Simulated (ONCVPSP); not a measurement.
## Which change was made? (Po, ONCV)

- Element: polonium
- Generator: ONCVPSP 4.0.1
- Type: optimised norm-conserving Vanderbilt (ONCV)
- Functional: LDA (Perdew-Wang 92)
- Relativity: non-relativistic
- Frozen core: [Kr] 4d10 4f14
- Valence charge: 24
- Reference configuration: 5s2 5p6 5d10 6s2 6p4
- Partial waves: 5s+6s: rc 1.30 bohr, ncon 4, nbas 7, qcut 7.4 1/bohr, 2 projectors; 5p+6p: rc 1.65 bohr, ncon 4, nbas 7, qcut 9.5 1/bohr, 2 projectors; 5d: rc 1.10 bohr, ncon 3, nbas 8, qcut 9.8 1/bohr, 2 projectors, debl 0.5 Ha
- Local potential: polynomial inside 0.80 bohr (lpopt 5, dvloc0 0 Ha)
- Core correction: none

In the d channel the program set the typed energies aside and used -1.386, 0.250 Ha.

Cutoffs, loose and tight: the cutoffs (Ha) at which the residual kinetic energy of the hardest occupied pseudo-wave falls to 1 and 0.1 mHa per electron. They do not see the model core or the augmentation charge, which bear on the density cutoff. Test errors are all-electron minus pseudo excitation energies from the reference, over the configurations 5s2 5p6 5d10 6s2 6p3; 5s2 5p6 5d10 6s2 6p2; 5s2 5p6 5d10 6s2 6p1; 5s2 5p6 5d10 6s2 6p3.5; variants that change the core or the reference have their own tests.

The base gives: outcome: generated, projector energies reset by the program; cutoff, loose: 33 Ha; cutoff, tight: 72 Ha; bound ghosts: s; GHOST(+) flags above zero: p; largest test error (meV): -1.7.

Q: After one change the result is: outcome: failed: ERROR pspot: first pseudo wave function has node, program will stop. Which change was it?
A. s: qcut 4.3
B. s: qcut 6.6
C. s: qcut 10.9

A: C. The others give: s: qcut 4.3 → outcome: generated, projector energies reset by the program; cutoff, loose: 74 Ha; cutoff, tight: 101 Ha; bound ghosts: s; GHOST(+) flags above zero: p; largest test error (meV): -0.8 | s: qcut 6.6 → outcome: generated, projector energies reset by the program; cutoff, loose: 63 Ha; cutoff, tight: 81 Ha; bound ghosts: s; GHOST(+) flags above zero: p; largest test error (meV): -1.4.

Time and hardware: 4 timed runs behind this (1 unconverged or failed) lasted 0.17 to 5 s of wall time each, on one thread (processor not recorded).
